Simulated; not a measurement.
System: H₅Si₂O, charge 0, doublet. H5Si2O (SMILES [SiH2]([SiH3])[O], doublet).
B3LYP-D3(BJ)/def2-TZVP minimum from the program:
```
Si
H 1 1.4745
H 1 1.4746 2 112.41
H 1 1.4877 2 110.11 3 -123.17
Si 1 2.4208 2 108.54 4 -116.87
O 5 1.5950 1 83.79 2 -60.86
H 5 1.4844 6 118.95 1 -110.32
H 5 1.4844 7 110.33 6 142.63
```
Charge 0, spin multiplicity 2.

Total energies in hartree. UHF or UKS for unpaired electrons; spin-orbit terms are left out. Correlated methods leave the cores frozen. No relativity. Where a partner has so few electrons that a lower coupled-cluster level is exact, that level stands in.

| species | HF/cc-pV(T+d)Z | CCSD(T)/cc-pV(T+d)Z | HF/cc-pV(Q+d)Z | CCSD(T)/cc-pV(Q+d)Z | CCSD(T)/cc-pV(D+d)Z | CCSDT(Q)/cc-pV(D+d)Z |
|---|---|---|---|---|---|---|
| 1: H5Si2O (SMILES [SiH3][SiH2][O], doublet) | -655.66747 | -656.19361 | -655.68097 | -656.24115 | -656.03594 | -656.03892 |
| 2: O (triplet) | -74.81176 | -74.97396 | -74.81729 | -74.99357 | -74.90995 | -74.91013 |
| 3: Si (triplet) | -288.85649 | -288.93344 | -288.85845 | -288.93781 | -288.91643 | -288.91690 |
| 4: H (doublet) | -0.49981 | -0.49981 | -0.49995 | -0.49995 | -0.49928 | -0.49928 |

Work out the atomisation energy (electronic, to ground-state atoms) in kJ/mol: take Hartree-Fock from cc-pV(Q+d)Z, extrapolate the CCSD(T) correlation energy as X^-3 (X = 3, 4), and add CCSDT(Q) - CCSD(T) in cc-pV(D+d)Z. 1 hartree = 2625.5 kJ/mol.


Species 1: correlation (64·(-0.56018) - 27·(-0.52614))/37 = -0.58502; step -0.00298; E1 = -655.68097 + (-0.58502) + (-0.00298) = -656.26897
Species 2: correlation (64·(-0.17628) - 27·(-0.16220))/37 = -0.18655; step -0.00018; E2 = -74.81729 + (-0.18655) + (-0.00018) = -75.00402
Species 3: correlation (64·(-0.07936) - 27·(-0.07695))/37 = -0.08112; step -0.00047; E3 = -288.85845 + (-0.08112) + (-0.00047) = -288.94004
Species 4: correlation (64·(0.00000) - 27·(0.00000))/37 = 0.00000; step +0.00000; E4 = -0.49995 + (0.00000) + (+0.00000) = -0.49995
-1·E1 +1·E2 +2·E3 +5·E4 = 0.88512 hartree = 2323.9 kJ/mol.
